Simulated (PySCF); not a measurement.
C3H11AlO, charge +1, doublet, geometry from GFN2-xTB (such geometries of metal compounds can be far from the true shape) (a state made from the parent by changing its charge; the spin is typed, not shown lowest). Base run: R2SCAN/6-31G (PySCF).

The PySCF input:
```python
from pyscf import gto, scf, dft

mol = gto.M(
    atom='''
Al    0.084874   -0.076429   -0.144976
C     1.255506    1.370158   -0.922044
H     2.021902    0.895901   -1.535556
H     1.755572    1.936976   -0.132615
H     0.688668    2.055884   -1.554439
C     1.114733   -1.182491    1.228067
H     1.666842   -0.530193    1.903266
H     1.813369   -1.805342    0.674801
H     0.431984   -1.816355    1.792010
C    -1.271339   -1.183568   -1.141452
H    -1.913376   -0.569446   -1.776053
H    -1.893280   -1.759983   -0.451611
H    -0.737219   -1.887160   -1.780789
O    -1.084384    0.983126    0.911846
H    -1.987276    0.741407    1.162067
H    -0.868877    1.842283    1.301419
''',
    basis='6-31g',
    charge=1,
    spin=1,
    verbose=4,
)

mf = dft.UKS(mol)
mf.xc = 'r2scan'
mf.kernel()
```

Each row names what was changed in the base input (with any setting that the change needs).

```
change                                           ΔE vs base (mEh)  fitting functions
-----------------------------------------------  ----------------  -----------------
base                                                        0.000                  -
auxbasis = cc-pvdz-jkfit                                   -0.073                645
auxbasis = even-tempered beta=3.0                         -10.579                338
auxbasis = cc-pvqz-jkfit                                   -0.033               1133
auxbasis = def2-svp-ri                                    -32.056                408
auxbasis = def2-universal-jkfit                            -0.121                628
auxbasis = default (with mf = mf.density_fit())            -0.073                645
auxbasis = cc-pvtz-ri                                      -4.851                776
auxbasis = def2-universal-jfit                             -0.174                368
auxbasis = cc-pvtz-jkfit                                   -0.052                767
```

A fitting set is made for a task (jfit for Coulomb, jkfit for Coulomb and exchange, ri for correlation) and for a family of orbital bases.

Open shells are given as the SCF converged; they aren't shown to be the lowest states, and a large step between rows can be another state.
